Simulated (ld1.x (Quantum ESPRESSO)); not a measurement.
# Scattering properties, TM potential for Ac

ld1.x (Quantum ESPRESSO) 7.5 input, shortened:

```
&input
   title='Ac', zed=89., rel=1, dft='PZ', iswitch=3,
   config='[Rn] 5f-2 6d1 7s2 7p0'
 /
 &inputp
   pseudotype=2, tm=.true., lloc=-1, rcloc=3.40,
   nlcc=.true., rcore=1.25
 /
4
7S  1  0   2.00   0.00  3.60  3.60  0.0
6P  2  1   6.00   0.00  2.15  2.15  0.0
6D  3  2   1.00   0.00  3.30  3.30  0.0
5F  4  3  -2.00   0.05  2.90  2.90  0.0
 &test
   configts(1)='6p6 6d1 7s2 7p0'
 /
```

The phase is arctan(r·u′/u) with u = r·R(r), unwrapped; energies in Ry, scanned from -3 to 5 Ry. A pole is an energy at which the radial function vanishes at the test radius. The pseudo phase is shifted by a multiple of π to meet the all-electron one at the reference energy, and phase errors are pseudo minus all-electron; the curves can meet again beyond the range given. Levels narrower than the energy grid can be missing from the lists of poles.

For each channel, where are the poles, and over which energies does the pseudopotential scatter like the atom?

| channel | radius (bohr) | reference energy (Ry) | poles, all-electron | poles, pseudo | unbroken range about the reference energy with phases within 0.05 rad | phase error 1 Ry above the reference energy (rad) |
| --- | --- | --- | --- | --- | --- | --- |
| s | 3.88 | -0.30 | -2.99, 0.87 | -0.94, 0.82, 3.62 | -0.9 to 1.5 | -0.007 |
| p | 3.88 | -1.49 | -1.43, 1.93 | -1.43, 1.65, 4.71 | below 0.1 | -0.003 |
| d | 3.88 | -0.17 | 0.28, 3.68 | 0.28, 3.31 | below 1.3 | -0.009 |
| f | 3.88 | 0.05 | 0.08, 2.38 | 0.08, 2.80 | below 0.7 | +0.365 |

Note: ghost state, extra bound levels that the all-electron valence spectrum of the same l lacks: s at -13.0 eV. A true bound ghost makes a file unfit for plane-wave use.

Phases in the s channel:

```csv
E (Ry),all-electron,pseudo
-3.00,-1.422,1.401
-2.52,-1.752,1.380
-2.04,-1.785,1.349
-1.56,-1.835,1.296
-1.08,-1.938,1.161
-0.60,-2.296,-2.288
-0.12,-4.035,-4.034
0.36,-4.569,-4.572
0.84,-4.707,-4.717
1.32,-4.788,-4.817
1.80,-4.870,-4.985
2.28,-5.015,-6.467
2.76,-5.608,-7.658
3.24,-7.311,-7.799
3.72,-7.645,-7.866
4.20,-7.747,-7.923
4.68,-7.800,-7.998
```

Timing: the run behind this took 2.9 s of wall time on one thread (processor not recorded).
